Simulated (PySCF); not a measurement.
AlClGeH4, SMILES [Cl][AlH][GeH3]. Heavy atoms are numbered as in [AlH:1]([Cl:2])[GeH3:3]. Hydrogens are named by the atom that carries them.

The structure is a stationary point at PBE0-D3(BJ)/def2-SVP.

Calculation: PySCF with HF/def2-TZVPD.

ESP charges are fitted to the potential on shells at 1.4 to 2.0 van der Waals radii. Atomic charges (e), one atom of each kind:

```csv
atom,IAO,ESP fit,meta-Löwdin
Al1 (AlH),0.79,___,0.66
Cl2,-0.41,-0.34,-0.39
Ge3 (GeH3),0.22,___,0.18
H on Ge3,-0.13,___,-0.10
H on Al1,-0.24,-0.27,-0.17
```

Q: Fill in the missing entries. (An estimate is asked for; the answer gives what the named calculation found.)

A: 
- Al1 (AlH), ESP fit: 0.79
- Ge3 (GeH3), ESP fit: -0.06
- H on Ge3, ESP fit: -0.04
